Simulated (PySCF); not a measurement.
## [Lu(Cp)]2+ at several levels of theory

Computed with PySCF 2.14.0 (density fitting, no spin-orbit coupling) at the geometry relaxed with BP86:

```xyz
11
[Lu(Cp)]2+ (singlet in the valence; each metal's 4f electrons, 14 of them, lie in its core potential, out of spins and levels)
Lu    0.0000    0.0000   -0.5322
C     1.2234    0.0000    1.5969
C     0.3781    1.1635    1.5969
C    -0.9897    0.7191    1.5969
C    -0.9898   -0.7191    1.5969
C     0.3780   -1.1635    1.5969
H     2.3268    0.0000    1.6362
H     0.7190    2.2129    1.6362
H    -1.8824    1.3676    1.6362
H    -1.8824   -1.3676    1.6362
H     0.7190   -2.2129    1.6362
```

```csv
level,basis,state,HOMO (eV),gap (eV),charge on Lu1 (e),population of f-type functions on Lu1 (polarisation alone where 4f lies in the core),dipole about the centre of mass (D),largest force component (eV/Å)
BP86,"Lu lcecp-1-SVP with ECP60, C def2-SVP, H def2-SVP",singlet,-16.37,3.05,1.35,0.03,1.82,0.01
TPSS,the same,singlet,-16.23,3.09,1.40,0.03,2.01,0.22
M06-L,the same,singlet,-16.37,3.67,1.54,0.03,2.48,0.43
PBE0,the same,singlet,-17.25,4.66,1.45,0.03,2.29,0.40
B3LYP,the same,singlet,-16.98,4.02,1.37,0.03,2.13,0.30
```

In the lcecp rows the 4f levels are missing from HOMO and gap, and the state counts the valence alone.

Charges are Mulliken's, which hang on the basis. The relaxation used the grid (50, 194), these runs (75, 302) or, all-electron (x2c bases, spin-free X2C Hamiltonian), (99, 590).

Q: What does BP86 with Lu lcecp-1-TZVP with ECP60, C def2-TZVP, H def2-TZVP give here?

A: state singlet, HOMO (eV) -16.23, gap (eV) 3.03, charge on Lu1 (e) 1.67, population of f-type functions on Lu1 (polarisation alone where 4f lies in the core) 0.02, dipole about the centre of mass (D) 1.76, largest force component (eV/Å) 0.36. Time: 34 s on 2 threads of Arm Neoverse V2, with other jobs on the host, from free ions and atoms.

In the first row's basis the gap widens with exact exchange: 3.1 to 3.7 eV for BP86, TPSS, M06-L (none); 4.0 to 4.7 eV for B3LYP, PBE0 (a fixed share).

An lcecp potential fixes the number of 4f electrons, so in runs with it no electron can move into or out of that shell.
